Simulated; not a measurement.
Computed with an electronic-structure code on PBE0-D4/def2-TZVP structures; ΔE is electronic, products minus reactants. CCSD(T)/CBS is the MP2 limit (def2-TZVPP, def2-QZVPP) plus CCSD(T) − MP2 in def2-TZVPP, frozen cores. This one scheme is used for every species. Functionals use def2-TZVPP. B3LYP here is the variant with VWN-RPA as its local correlation; programs differ in this. Each species was taken in one conformer, which may not be the lowest.

Consider the substitution at a C–O bond: `OC(O)(F)O[SiH3]` + NH₃ → `NC(O)(O)F` + `O[SiH3]`.

```
             level  ΔE (kcal/mol)  difference from CCSD(T)/CBS
            PBE-D4           -1.9                         -0.5
         r2SCAN-D4           -1.1                          0.3
           PBE0-D4           -1.6                         -0.2
          B3LYP-D4           -1.1                          0.3
           ωB97X-V           -1.1                          0.3
           ωB97M-V           -1.1                          0.3
            B2PLYP           -2.0                         -0.6
               PBE           -2.6                         -1.2
            r2SCAN           -1.4                          0.0
              PBE0           -2.3                         -0.9
             B3LYP           -2.3                         -0.9
     HF/def2-TZVPP           -1.0                          0.4
    MP2/def2-TZVPP           -1.8                         -0.4
SCS-MP2/def2-TZVPP           -1.7                         -0.3
   CCSD/def2-TZVPP           -1.4                          0.0
CCSD(T)/def2-TZVPP           -1.2                          0.2
     HF/def2-QZVPP           -0.9                          0.5
    MP2/def2-QZVPP           -1.8                         -0.4
SCS-MP2/def2-QZVPP           -1.8                         -0.4
      HF/CBS(def2)           -0.9                          0.5
     MP2/CBS(def2)           -2.0                         -0.6
    CCSD/CBS(def2)           -1.5                         -0.1
       CCSD(T)/CBS           -1.4                            0
```

Largest T1 diagnostic among the species: 0.012.

The D4 term adds +1.2 kcal/mol with B3LYP and +0.7 kcal/mol with PBE0; it sums over pairs of atoms, weighted by their polarisabilities, and B3LYP, whose exchange is more repulsive, gets the larger term.

CCSD(T)/CBS has its own doubt, a few kJ/mol and more with outer-core shells, so smaller differences from it don't rank the levels.

Wall times of runs on species here (4 to 11 atoms): PBE-D4/def2-TZVPP single point (4 runs), 1.1 to 2.4 s each on 2 to 4 threads; B3LYP-D4/def2-TZVPP single point (4 runs), 0.83 to 3.8 s each on 2 to 4 threads; B97M-V/def2-TZVPP single point (3 runs), 1.2 to 7.5 s each on 2 threads; CCSD(T)/def2-QZVPP single point, 10 s on 2 threads; MP2/def2-QZVPP single point (3 runs), 4.3 to 20 s each on 2 to 4 threads; CCSD(T)/def2-TZVPP single point (4 runs), 1.6 s to 2 min each on 2 to 4 threads. They ran on various AMD EPYC and Intel Xeon processors (where recorded). Some hosts were shared, so the times are rough. The program was a development build.
